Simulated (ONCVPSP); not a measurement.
**Logarithmic derivatives: Sm, ONCV**

```json
{
  "Element": "samarium",
  "Generator": "ONCVPSP 4.0.1",
  "Type": "optimised norm-conserving Vanderbilt (ONCV)",
  "Functional": "PW91",
  "Relativity": "scalar-relativistic",
  "Frozen core": "[Kr] 4d10 5s2",
  "Valence charge": "14",
  "Reference configuration": "4f6 5p6 6s1.5 (charge +0.5)",
  "Partial waves": "6s: rc 3.05 bohr, ncon 4, nbas 7, qcut 1.7 1/bohr, 1 projector; 5p: rc 1.55 bohr, ncon 4, nbas 9, qcut 4.9 1/bohr, 3 projectors, debl 2.9 Ha; d scattering state at 0.09 Ha: rc 2.50 bohr, ncon 4, nbas 7, qcut 6.5 1/bohr, 2 projectors, debl 3 Ha; 4f: rc 1.60 bohr, ncon 4, nbas 8, qcut 10.5 1/bohr, 2 projectors, debl 1 Ha",
  "Local potential": "polynomial inside 1.55 bohr (lpopt 5, dvloc0 4 Ha)",
  "Core correction": "Teter function, fcfact 3, rcfact 1.1"
}
```

In the d channel the program set the typed energies aside and used 0.050, 3.050 Ha.

The phase is arctan(r·R′/R) of the radial function R(r), unwrapped; energies in Ha, scanned from -2 to 5 Ha. A pole is an energy at which the radial function vanishes at the test radius. The pseudo phase is shifted by a multiple of π to meet the all-electron one at the reference energy, and phase errors are pseudo minus all-electron; the curves can meet again beyond the range given. Levels narrower than the energy grid can be missing from the lists of poles.

Question: For each channel, where are the poles, and over which energies does the pseudopotential scatter like the atom?

Answer:

| channel | radius (bohr) | reference energy (Ha) | poles, all-electron | poles, pseudo | unbroken range about the reference energy with phases within 0.05 rad | phase error 1 Ha above the reference energy (rad) |
| --- | --- | --- | --- | --- | --- | --- |
| s | 3.09 | -0.22 | -1.68, 0.99, 4.64 | -1.89, 0.58, 2.10 | -1.5 to 0.3 | -0.234 |
| p | 1.57 | -0.96 | 2.05 | 2.05 | the whole range | -0.000 |
| d | 2.53 | 0.05 | 0.60, 4.60 | 0.59, 4.59 | the whole range | -0.000 |
| f | 1.63 | -0.20 | 0.15 | 0.15 | the whole range | +0.000 |

Note: ghosts flagged at negative energy: s at -51.7 eV; GHOST(+) flags only above 600 eV. A true bound ghost makes a file unfit for plane-wave use.

Phases in the d channel:

```
E (Ha)  all-electron  pseudo
 -1.98         1.295   1.294
 -1.80         1.273   1.273
 -1.62         1.246   1.246
 -1.44         1.211   1.210
 -1.26         1.163   1.163
 -1.08         1.094   1.094
 -0.90         0.986   0.986
 -0.72         0.796   0.795
 -0.54         0.412   0.411
 -0.36        -0.282  -0.283
 -0.18        -0.897  -0.898
  0.00        -1.212  -1.212
  0.18        -1.377  -1.377
  0.36        -1.479  -1.479
  0.54        -1.552  -1.552
  0.72        -1.611  -1.611
  0.90        -1.665  -1.665
  1.08        -1.720  -1.721
  1.26        -1.784  -1.785
  1.44        -1.867  -1.868
  1.62        -1.990  -1.992
  1.80        -2.206  -2.209
  1.98        -2.645  -2.651
  2.16        -3.386  -3.391
  2.34        -3.952  -3.954
  2.52        -4.226  -4.227
  2.70        -4.370  -4.370
  2.88        -4.457  -4.457
  3.06        -4.515  -4.515
  3.24        -4.557  -4.557
  3.42        -4.590  -4.590
  3.60        -4.616  -4.616
  3.78        -4.638  -4.638
  3.96        -4.657  -4.658
  4.14        -4.674  -4.675
  4.32        -4.690  -4.691
  4.50        -4.704  -4.705
  4.68        -4.718  -4.720
  4.86        -4.732  -4.734
```

The ONCVPSP run behind this took 13 s of wall time on one thread (processor not recorded).
